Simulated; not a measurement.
Neutral aluminium, 13 electrons, occupied as [Ne] 3s2 3p1. All-electron calculation, non-relativistic Kohn-Sham, PBE, spin-polarised, spherical densities, point nucleus; open shells are filled with parallel spins first. Program: a radial shooting solver on a logarithmic mesh with Libxc functionals.

Local quantities along the radius. ELF = 1/(1 + alpha^2) is the electron localisation function; alpha = (tau - tau_W)/tau_unif compares the Pauli kinetic energy density with that of the uniform gas (summed over spins).

r (bohr)    ELF     alpha
0.006456  1.000  0.008375
0.007338  1.000  0.008638
0.00834   1.000  0.008947
0.009479  1.000  0.009313
0.01077   1.000  0.009748
0.01224   1.000   0.01027
0.01392   1.000   0.01089
0.01582   1.000   0.01165
0.01798   1.000   0.01258
0.02043   1.000   0.01373
0.02322   1.000   0.01516
0.02639   1.000   0.01698
0.03      1.000   0.01932
0.03409   1.000   0.02238
0.03875   0.999   0.02647
0.04404   0.999   0.03202
0.05005   0.998   0.03978
0.05689   0.997   0.05089
0.06466   0.995   0.06727
0.07348   0.992   0.09220
0.08352   0.983    0.1314
0.09492   0.963    0.1948
0.1079    0.917    0.3000
0.1226    0.816    0.4757
0.1394    0.633    0.7609
0.1584    0.418     1.181
0.18      0.264     1.671
0.2046    0.200     2.002
0.2325    0.211     1.935
0.2643    0.297     1.540
0.3004    0.454     1.098
0.3414    0.626    0.7736
0.388     0.751    0.5764
0.441     0.822    0.4661
0.5012    0.856    0.4101
0.5697    0.867    0.3911
0.6475    0.859    0.4050
0.7359    0.824    0.4615
0.8364    0.738    0.5958
0.9506    0.550    0.9043
1.08      0.281     1.601
1.228     0.111     2.832
1.396     0.070     3.652
1.586     0.118     2.740
1.803     0.350     1.363
2.049     0.708    0.6429
2.329     0.866    0.3938
2.647     0.894    0.3435
3.008     0.874    0.3805
3.419     0.814    0.4781
3.886     0.705    0.6464
4.416     0.542    0.9186
5.019     0.354     1.350
5.705     0.196     2.026
6.484     0.095     3.092
7.369     0.041     4.852
8.376     0.015     8.022
9.519     0.005     14.38
10.82     0.001     28.67
12.3      0.000     64.78

On this mesh the ELF has minima near r = 0.20, 1.4 bohr, which separate the shells, and maxima near 0.57 (0.87), 2.6 (0.89).

Self-consistent cycle (total energy in hartree, residual of the potential): 1: -242.070660, 1e+00; 2: -242.173797, 8e-01; 3: -242.231245, 1e-01; 4: -242.232023, 1e-02; 5: -242.232038, 5e-03; 6: -242.232042, 1e-03; 7: -242.232042, 2e-05; 8: -242.232042, 4e-05; 9: -242.232042, 3e-06; 10: -242.232042, 1e-06; 11: -242.232042, 2e-08; 12: -242.232042, 1e-08; 13: -242.232042, 5e-10.

Run time: the calculation behind this took 0.14 s of wall time on one thread (processor not recorded).
